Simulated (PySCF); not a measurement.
# Computed properties of Fe(Cp)(CO)2(Me) (C₈H₈FeO₂), SMILES [CH3][Fe+](<-[C-]#[O+])<-[C-]#[O+].c1cc[cH-]c1 (of its parts, which are bonded in the computed structure), neutral, multiplicity 1

Fe(Cp)(CO)2(Me) (C₈H₈FeO₂), SMILES [CH3][Fe+](<-[C-]#[O+])<-[C-]#[O+].c1cc[cH-]c1 (of its parts, which are bonded in the computed structure), neutral, multiplicity 1. Geometry optimised at B3LYP-D3(BJ)/def2-SVP. The spin state was assumed, not searched. The isomer is the one that the SMILES or the coordinates give; other isomers of the formula were not compared. The values are those of a single conformer. All values are computed for the isolated molecule unless a solvent is named; none is compared with measurement here.

**Structure.** The optimised structure has Cs symmetry. All 51 harmonic modes at B3LYP-D3(BJ)/def2-SVP (PySCF) are real, so it is a minimum.

**Vibrations.** The strongest infrared lines (harmonic, unscaled, degenerate partners summed) lie at 2090 cm⁻¹ (875 km/mol, C 60 %, O 40 %), 2129 cm⁻¹ (721 km/mol, C 60 %, O 40 %), 567 cm⁻¹ (64 km/mol, Fe 44 %, C 29 %, O 22 %). The softest mode is at 41 cm⁻¹ and the zero-point energy is 87.1 kcal/mol.

**Electronic structure.** r2SCAN/def2-SVP (PySCF) places the frontier levels at -5.37 and -1.88 eV, a gap of 3.49 eV, and gives a dipole moment of 2.92 D and a mean polarisability of 108.0 bohr³.

**Excitations.** TDA-CAM-B3LYP/def2-SVP (PySCF) has S1 at 3.05 eV (407 nm, f = 0.001, dark); the most intense of the 6 singlets computed lies at 3.41 eV (f = 0.01). T1 (TDA) is at 2.29 eV, 0.76 eV under S1.

**NMR.** GIAO shifts at PBE0/pcSseg-1 (PySCF) (non-relativistic, atoms alike by connectivity averaged): ¹³C from -15.3 to 254.1 ppm against TMS; ¹H from -0.3 to 4.8 ppm against TMS.
